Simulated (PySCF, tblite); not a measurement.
Isomers of CH7N2Si (doublet state), one GFN2-xTB conformer each. Single-point energies are computed at B3LYP/pcH-1 (PySCF, gas phase, no added dispersion term), electronic only. GFN2-xTB treats the open shell by occupation alone, and not every SCF solution was tested for stability.

| SMILES | GFN2-xTB relative energy (kcal/mol) |
| --- | --- |
| C[Si](N)N | 0.0 |
| [CH2][SiH](N)N | 13.9 |
| C[Si@H]([NH])N | 11.3 |

Conformers: `[CH3:1][Si:2]([NH2:3])[NH2:4]` (doublet state) with C1–Si2–N3–H 75° and -62°, C1–Si2–N4–H 55° and -169°; `[CH2:1][SiH:2]([NH2:3])[NH2:4]` (doublet state) with H–C1–Si2–N3 -31° and 157°, C1–Si2–N3–H 50° and -174°, C1–Si2–N4–H 50° and -175°; `[CH3:1][Si@H:2]([NH:3])[NH2:4]` (doublet state) with C1–Si2–N3–H 59°, C1–Si2–N4–H 81° and -140°.

Problem. What does B3LYP/pcH-1 give for the same structures?

Solution. 
```csv
SMILES,B3LYP/pcH-1 E (Eh),B3LYP/pcH-1 (kcal/mol),GFN2-xTB (kcal/mol),point group
C[Si](N)N,-441.36599,0.0,0.0,C1
[CH2][SiH](N)N,-441.34729,11.7,13.9,–
C[Si@H]([NH])N,-441.32533,25.5,11.3,–
```

Both levels put the same isomer lowest; measured from each level's own lowest isomer, the values differ by up to 14.2 kcal/mol (C[Si@H]([NH])N: 11.3 against 25.5). 

Problem. What happens when harmonic zero-point energies from GFN2-xTB frequencies are added?

Solution. 
```json
{"SMILES": "C[Si](N)N", "ZPE (kcal/mol)": "54.6", "electronic (kcal/mol)": "0.0", "with ZPE (kcal/mol)": "0.0"}
{"SMILES": "[CH2][SiH](N)N", "ZPE (kcal/mol)": "51.2", "electronic (kcal/mol)": "11.7", "with ZPE (kcal/mol)": "8.3"}
{"SMILES": "C[Si@H]([NH])N", "ZPE (kcal/mol)": "51.8", "electronic (kcal/mol)": "25.5", "with ZPE (kcal/mol)": "22.7"}
```

The zero-point energies span 3.4 kcal/mol. The order is unchanged.

Wall-clock times with 11 atoms in the input: PySCF (3 runs), 20 to 26 s each. They ran on one thread of Arm Neoverse V1. Each time covers all that its run computed. The hosts were shared with other jobs, which can slow a run.
